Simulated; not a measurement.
I₂, closed-shell singlet (the spin of the measured ground state), most abundant isotopes (126.9045 and 126.9045 u). Constants from fifth-degree fits in 1/R to seven points on the lowest solution found; no spin–orbit coupling, no relativity up to Kr; ω_e x_e and α_e move by some per cent with the fit.

Correlated levels freeze the inner cores; with def2 sets outer-core shells near the valence are correlated too. CBS: X⁻³ extrapolation of the correlation energy, Hartree–Fock from the larger set.

The values were computed with an electronic-structure code (Gaussian basis) for Hartree–Fock, density functionals and correlated methods. Values without a source in brackets are computed. In def2 rows elements past Kr take small-core potentials, without spin–orbit coupling.

```json
[
 {"level": "PBE/def2-TZVPP", "r_e (Å)": "2.6866", "ω_e (cm⁻¹)": "212.1", "ω_e x_e (cm⁻¹)": "0.460", "α_e (cm⁻¹)": "0.000101"},
 {"level": "CCSD(T)/CBS(def2-TZVPP, def2-QZVPP)", "r_e (Å)": "2.6403", "ω_e (cm⁻¹)": "230.7", "ω_e x_e (cm⁻¹)": "0.534", "α_e (cm⁻¹)": "0.000102"}
]
```

D_e from total energies of the atoms and the molecule: 2.20 eV at PBE/def2-TZVPP; 2.17 eV at CCSD(T)/CBS(def2-TZVPP, def2-QZVPP).

Problem. Derive the rotational constants, the centrifugal constant, the fundamental, the zero-point energy and the force constant, and test the Morse rule for the well depth.

Solution. 
μ = 63.45224 u.
- PBE/def2-TZVPP: B_e = 16.8576/(μ r_e²) = 0.036809 cm⁻¹; B₀ = B_e − α_e/2 = 0.036758 cm⁻¹; D = 4B_e³/ω_e² = 4.44e-09 cm⁻¹; fundamental ω_e − 2ω_e x_e = 211 cm⁻¹; zero-point energy ω_e/2 − ω_e x_e/4 = 106 cm⁻¹; k = μ(2πcω_e)² = 168 N/m; a Morse well would hold ω_e²/(4ω_e x_e) = 3.03 eV against the computed D_e of 2.20 eV
- CCSD(T)/CBS(def2-TZVPP, def2-QZVPP): B_e = 16.8576/(μ r_e²) = 0.038110 cm⁻¹; B₀ = B_e − α_e/2 = 0.038059 cm⁻¹; D = 4B_e³/ω_e² = 4.16e-09 cm⁻¹; fundamental ω_e − 2ω_e x_e = 230 cm⁻¹; zero-point energy ω_e/2 − ω_e x_e/4 = 115 cm⁻¹; k = μ(2πcω_e)² = 199 N/m; a Morse well would hold ω_e²/(4ω_e x_e) = 3.09 eV against the computed D_e of 2.17 eV

Measured for the ground state: r_e 2.6663 Å [Huber and Herzberg (1979), NIST Chemistry WebBook]; ω_e 214.5 cm⁻¹ [Huber and Herzberg (1979), NIST Chemistry WebBook].

The program is a quantum-chemistry and plane-wave code.
